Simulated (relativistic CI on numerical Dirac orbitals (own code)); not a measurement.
## Es37+: computed level list

Method of calculation: Dirac-Coulomb-Breit CI, separate exchange-only KLI orbitals for each configuration, a model potential for QED, unscaled Slater integrals (own radial code, finite nucleus).

Configurations in the expansion (outside the closed core [Kr]): 4d¹⁰4f¹⁴5s², 4d¹⁰4f¹⁴5s5p, 4d¹⁰4f¹⁴5s5d, 4d¹⁰4f¹⁴5s5f, 4d¹⁰4f¹⁴5p5d, 4d¹⁰4f¹³5s²5p, 4d¹⁰4f¹⁴5s5g, 4d¹⁰4f¹³5s²5d, 4d¹⁰4f¹⁴5s6s, 4d¹⁰4f¹⁴5p5g, 4d¹⁰4f¹⁴5d5f, 4d¹⁰4f¹⁴5s6p, 4d¹⁰4f¹³5s²5f, 4d¹⁰4f¹⁴5s6d, 4d⁹4f¹⁴5s²5p, 4d¹⁰4f¹³5s²6s, 4d¹⁰4f¹⁴5s6f, 4d¹⁰4f¹⁴5p², 4d¹⁰4f¹³5p³, 4d¹⁰4f¹³5p²5d, 4d¹⁰4f¹⁴5d², 4d¹⁰4f¹³5p5d², 4d¹⁰4f¹³5d³, 4d¹⁰4f¹⁴5f², 4d¹⁰4f¹³5p5f², 4d¹⁰4f¹³5d5f², 4d¹⁰4f¹⁴5p5f, 4d¹⁰4f¹³5p²5f, 4d¹⁰4f¹³5p5d5f, 4d¹⁰4f¹⁴5g², 4d¹⁰4f¹³5p5g², 4d¹⁰4f¹³5d5g², 4d¹⁰4f¹⁴5d5g, 4d¹⁰4f¹³5p5d5g, 4d¹⁰4f¹³5d²5g. Double excitations out of closed p, d and f shells are left out; levels of such configurations are missing from the list, as are those of other unlisted configurations, and high levels can miss mixing partners. These lack a partner that the ground configuration has and come out too high: 4d⁹4f¹⁴5s²5p, 4d¹⁰4f¹³5s²6s, 4d¹⁰4f¹³5s²5f.

```csv
No.,Configuration,Term,J,E (10³ cm⁻¹),%,Next component (%),Lifetime (s),jj configuration (%)
1,4d¹⁰4f¹⁴5s²,¹S,0,0.0,100,,,closed (100)
2,4d¹⁰4f¹⁴5s5p,³P°,0,596.8,100,,,5s 5p1/2 (100)
3,4d¹⁰4f¹⁴5s5p,³P°,1,644.9,73,27 ¹P°,4.07e-11,5s 5p1/2 (99)
4,4d¹⁰4f¹⁴5p²,³P,0,1348.6,69,31 ¹S,7.21e-12,5p1/2^2 (99)
5,4d¹⁰4f¹⁴5s5p,³P°,2,1565.0,100,,1.07e-07,5s 5p3/2 (100)
6,4d¹⁰4f¹⁴5s5p,¹P°,1,1662.0,73,27 ³P°,7.95e-13,5s 5p3/2 (99)
7,4d¹⁰4f¹⁴5p²,³P,1,2270.7,100,,1.04e-12,5p1/2 5p3/2 (100)
8,4d¹⁰4f¹⁴5p²,¹D,2,2281.2,64,33 ³P,1.64e-12,5p1/2 5p3/2 (97)
9,4d¹⁰4f¹³5s²5p,³D,3,2479.2,57,28 ³F,1.16e-08,4f7/2^7 5p1/2 (100)
10,4d¹⁰4f¹³5s²5p,³G,4,2483.8,43,33 ¹G,1.00e-02,4f7/2^7 5p1/2 (100)
11,4d¹⁰4f¹³5s²5p,³G,3,2623.8,75,18 ¹F,1.23e-07,4f5/2^5 4f7/2^8 5p1/2 (100)
12,4d¹⁰4f¹³5s²5p,³F,2,2632.9,37,29 ¹D,4.10e-12,4f5/2^5 4f7/2^8 5p1/2 (87)
13,4d¹⁰4f¹⁴5s5d,³D,1,2633.2,100,,5.72e-13,5s 5d3/2 (100)
14,4d¹⁰4f¹⁴5s5d,³D,2,2658.6,67,19 ¹D,5.98e-13,5s 5d3/2 (83)
15,4d¹⁰4f¹⁴5s5d,³D,3,2809.2,100,,1.84e-12,5s 5d5/2 (100)
16,4d¹⁰4f¹⁴5s5d,¹D,2,2851.8,72,24 ³D,1.67e-12,5s 5d5/2 (94)
17,4d¹⁰4f¹⁴5p²,³P,2,3253.2,62,36 ¹D,5.31e-13,5p3/2^2 (98)
18,4d¹⁰4f¹⁴5p5d,³F°,2,3270.3,76,19 ¹D°,1.08e-11,5p1/2 5d3/2 (100)
19,4d¹⁰4f¹⁴5p²,¹S,0,3299.7,69,31 ³P,6.01e-13,5p3/2^2 (99)
20,4d¹⁰4f¹⁴5p5d,³D°,1,3365.2,52,30 ¹P°,4.41e-13,5p1/2 5d3/2 (100)
21,4d¹⁰4f¹³5s²5p,³G,5,3445.6,100,,1.03e-07,4f7/2^7 5p3/2 (100)
22,4d¹⁰4f¹³5s²5p,¹D,2,3450.9,53,44 ³D,2.08e-09,4f7/2^7 5p3/2 (99)
23,4d¹⁰4f¹³5s²5p,¹F,3,3462.2,43,39 ³D,9.51e-09,4f7/2^7 5p3/2 (99)
24,4d¹⁰4f¹³5s²5p,³F,4,3474.6,72,24 ¹G,9.82e-08,4f7/2^7 5p3/2 (100)
25,4d¹⁰4f¹⁴5p5d,³P°,2,3497.7,48,34 ³D°,1.72e-12,5p1/2 5d5/2 (100)
26,4d¹⁰4f¹⁴5p5d,³F°,3,3499.8,51,27 ¹F°,2.32e-12,5p1/2 5d5/2 (98)
27,4d¹⁰4f¹³5s²5p,³D,1,3579.1,100,,3.10e-09,4f5/2^5 4f7/2^8 5p3/2 (100)
28,4d¹⁰4f¹³5s²5p,³G,4,3596.8,53,42 ¹G,1.02e-07,4f5/2^5 4f7/2^8 5p3/2 (100)
29,4d¹⁰4f¹³5s²5p,³F,2,3607.5,55,32 ³D,5.70e-09,4f5/2^5 4f7/2^8 5p3/2 (99)
30,4d¹⁰4f¹³5s²5p,³F,3,3617.2,49,25 ¹F,6.69e-08,4f5/2^5 4f7/2^8 5p3/2 (100)
```

Energies count from the lowest computed level; ° marks odd parity; lifetimes are radiative, by E1, M1, E2, M2, E3 decay to levels of this space only; some are left blank where a channel outside the calculation adds to the decay or the decay crosses a small, uncertain gap. Filled j subshells are mostly left out of the jj labels.

The mean weight of the leading LS term, summed over parents, in these 30 levels is 70 %, and that of the leading jj configuration (from the same eigenvectors) 98 %, so jj coupling describes them better and the LS labels are nominal.

At this charge energies of transitions that change n are usually good to better than 1 %, and those within a shell (Δn = 0) to a few per cent.

LS names give the leading component of a level, which can be under half, so a name can repeat, a term be missing and a line seem to break the LS rules.

Time and hardware: the run behind this took 15 s (wall time) on one thread of Intel Xeon 6975P-C (Granite Rapids). The host was shared, so the time is rough.
